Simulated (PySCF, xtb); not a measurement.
In(F)(OH)2(NH3) (FH5InNO2), SMILES N.[OH][In]([OH])[F] (of its parts, which are bonded in the computed structure), neutral, multiplicity 1.

xtb 6.7.1 with GFN2-xTB at its own geometry gives an orbital gap of 4.11 eV and a dipole moment of 4.71 D.

The structure is a stationary point at r2SCAN-D4/def2-SVP. The structure was generated by enumeration; whether it is a known compound was not checked. The def2 effective core potentials stand for the cores of In; spin–orbit coupling is left out. Other conformers were not sampled.

Problem. What does r2SCAN/def2-TZVP (PySCF) give? (Estimate from the structure and the level; the computed values follow.)

Solution. gap 4.93 eV (levels -6.75 and -1.82 eV), dipole 3.63 D.
